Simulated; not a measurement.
A nudged elastic band was laid between two geometries of AlH$_{2}$Te (4 atoms, charge 0, multiplicity 2).

Level of theory: UKS PBE-D4/def2-SVP.

| Property | Result |
| --- | --- |
| movable images | 7 |
| climbing image | yes |
| spring | 5.0 eV/Å² |
| optimiser | quadratic models (default) |
| start path | through a guess of the saddle point |
| force threshold | 0.05 eV/Å |
| iteration limit | 60 |
| end points | relaxed |

First end point:

```xyz
4
Properties=species:S:1:pos:R:3
Al 0.117 -1.120 -0.132
Te -0.122 1.400 0.276
H 0.476 -1.966 1.202
H -0.471 1.686 -1.346
```

Last end point:

```xyz
4
Properties=species:S:1:pos:R:3
Al 0.311 -0.738 1.095
Te -0.155 1.637 0.224
H 0.241 -1.945 0.017
H -0.396 1.047 -1.336
```

Question: Which bonds break or form, and what moves?

Answer: No bond is made or broken. The dihedral H3–Al1–Te2–H4 goes from -180 to 0°.

Question: Give the energies along the band, and the barrier.

Answer: It converged. The highest image is number 4 of 0 to 8, 0.291 eV above the first end and 0.238 eV above the last; the last end lies 0.052 eV above the first. A vibrational analysis at the climbing image gives one clearly imaginary mode, 381i cm⁻¹: a first-order saddle point.

```tsv
image	path coordinate (Å)	energy (eV)	dihedral H3–Al1–Te2–H4 (°)
0	0.00	0.000	-180
1	0.31	0.041	-158
2	0.63	0.139	-136
3	0.94	0.243	-113
4	1.25	0.291	-88
5	1.52	0.251	-67
6	1.78	0.161	-44
7	2.05	0.082	-22
8	2.31	0.052	0
```

Question: What is the geometry of the highest image?

Answer: 
```xyz
4
Properties=species:S:1:pos:R:3
Al 0.819 -0.890 0.098
Te 0.097 1.631 0.205
H -0.118 -1.979 0.867
H -0.797 1.238 -1.170
```

Question: What are the harmonic wavenumbers there?

Answer: 381i, 284, 375, 478, 1724, 2031 cm⁻¹.

Time of the run: 80 s on 1 CPU thread of a shared host.
